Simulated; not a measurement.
Reactions of `B[CH2][Al]([CH3])[CH3]`.

Computed with an electronic-structure code on PBE0-D4/def2-TZVP structures; ΔE is electronic, products minus reactants. CCSD(T)/CBS is the MP2 limit (def2-TZVPP, def2-QZVPP) plus CCSD(T) − MP2 in def2-TZVPP, frozen cores. This one scheme is used for every species. DFT in def2-TZVPP. For Ga, Se outer-core shells are correlated without core-valence functions, which leaves a few kJ/mol of doubt a bond. Scalar relativity is left out up to krypton. One conformer a species, not always the lowest. Close contacts that the SMILES don't draw, and that count in the energies: O···B 1.70 Å in `BC(O)OBCl`; Cl···Al 2.55 Å in `[CH3][Al]([CH3])[O]BCl`.

```tsv
reaction	B2PLYP (kJ/mol)	MP2/CBS(def2) (kJ/mol)	PBE-D4 (kJ/mol)	CCSD(T)/CBS(def2) (kJ/mol)
`B[CH2][Al]([CH3])[CH3]` + `C=N` → `BCN=C` + `[CH3][AlH][CH3]`	99	108	103	105
`B[CH2][Al]([CH3])[CH3]` + H₂Se → `[CH3][Al]([CH3])[SeH]` + `BC`	-94	-97	-85	-93
`B[CH2][Al]([CH3])[CH3]` + `BC(O)OBCl` → `[CH3][Al]([CH3])[O]BCl` + `BCC(B)O`	-146	-158	-127	-155
`B[CH2][Al]([CH3])[CH3]` + `[F][GaH2]` → `[CH3][Al]([CH3])[F]` + `B[CH2][GaH2]`	-80	-88	-71	-86
```

Largest T1 diagnostic: 0.014, for `[F][GaH2]`.

Wall times of runs on species here: PBE0-D4/def2-TZVP vibrational analysis (10 runs), 4.5 s to 2.9 min each. They ran on 2 to 4 threads of various AMD EPYC and Arm Neoverse processors (where recorded). Some shared hosts; development build.
